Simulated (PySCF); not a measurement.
Isomers of C7H9N3Si, one GFN2-xTB conformer each. Single-point energies are computed at PBE0/pcSseg-1 (PySCF, gas phase, no added dispersion term), electronic only.

```csv
SMILES,GFN2-xTB relative energy (kcal/mol)
Cc1nnc([SiH3])c(C)c1C#N,31.4
Cc1c([SiH3])ccc2cnnn12,1.7
Cc1cccc2c([SiH3])nnn12,0.0
Cn1nnc2ccc([SiH3])cc21,2.9
Cc1cc([SiH3])c2n[nH]nc2c1,4.3
```

Question: What does PBE0/pcSseg-1 give for the same structures?

Answer: 
| SMILES | PBE0/pcSseg-1 E (Eh) | PBE0/pcSseg-1 (kcal/mol) | GFN2-xTB (kcal/mol) | point group |
| --- | --- | --- | --- | --- |
| Cc1cc([SiH3])c2n[nH]nc2c1 | -725.19067 | 0.0 | 4.3 | – |
| Cn1nnc2ccc([SiH3])cc21 | -725.18272 | 5.0 | 2.9 | – |
| Cc1cccc2c([SiH3])nnn12 | -725.18181 | 5.6 | 0.0 | near Cs |
| Cc1c([SiH3])ccc2cnnn12 | -725.17527 | 9.7 | 1.7 | – |
| Cc1nnc([SiH3])c(C)c1C#N | -725.15553 | 22.1 | 31.4 | near Cs |

GFN2-xTB puts Cc1cccc2c([SiH3])nnn12 lowest instead; measured from each level's own lowest isomer, the values differ by up to 9.3 kcal/mol (Cc1nnc([SiH3])c(C)c1C#N: 31.4 against 22.1). As drawn, the lowest has an N–H bond, which the highest lacks; the highest has a C≡N group, which the lowest lacks. Neighbours under 2.5 kcal/mol apart (Cn1nnc2ccc([SiH3])cc21 and Cc1cccc2c([SiH3])nnn12) can change places with a better method, another conformer or zero-point energy.

Question: Which frontier levels, dipoles and rotational constants go with these structures?

Answer: 
```json
{"SMILES": "Cc1cc([SiH3])c2n[nH]nc2c1", "HOMO (eV, PBE0/pcSseg-1)": "-6.78", "LUMO (eV)": "-1.58", "dipole (D)": "0.73", "A, B, C (MHz)": "1122, 1040, 544.8"}
{"SMILES": "Cn1nnc2ccc([SiH3])cc21", "HOMO (eV, PBE0/pcSseg-1)": "-7.07", "LUMO (eV)": "-1.43", "dipole (D)": "3.74", "A, B, C (MHz)": "2069, 643.5, 495.1"}
{"SMILES": "Cc1cccc2c([SiH3])nnn12", "HOMO (eV, PBE0/pcSseg-1)": "-6.49", "LUMO (eV)": "-1.35", "dipole (D)": "4.47", "A, B, C (MHz)": "2005, 734.2, 542.5"}
{"SMILES": "Cc1c([SiH3])ccc2cnnn12", "HOMO (eV, PBE0/pcSseg-1)": "-6.46", "LUMO (eV)": "-1.44", "dipole (D)": "4.14", "A, B, C (MHz)": "2188, 725.7, 550.3"}
{"SMILES": "Cc1nnc([SiH3])c(C)c1C#N", "HOMO (eV, PBE0/pcSseg-1)": "-7.03", "LUMO (eV)": "-2.40", "dipole (D)": "2.18", "A, B, C (MHz)": "1648, 730.4, 512.3"}
```

Question: As an exercise, what shares would exp(−E/RT) give at 500 K from these electronic energies alone (no entropy, no degeneracies)?

Answer: RT = 0.994 kcal/mol: Cc1cc([SiH3])c2n[nH]nc2c1 99.0 %, Cn1nnc2ccc([SiH3])cc21 0.7 %, Cc1cccc2c([SiH3])nnn12 0.4 %, Cc1c([SiH3])ccc2cnnn12 under 0.1 %, Cc1nnc([SiH3])c(C)c1C#N under 0.1 %.

Cost: 5 timed runs behind this (PBE0/pcSseg-1 NMR shielding; inputs of 20 atoms) needed 47 s to 3.1 min of wall time each (median 60 s), on one thread of Arm Neoverse V2 (where recorded). Some hosts were shared, so the times are rough.
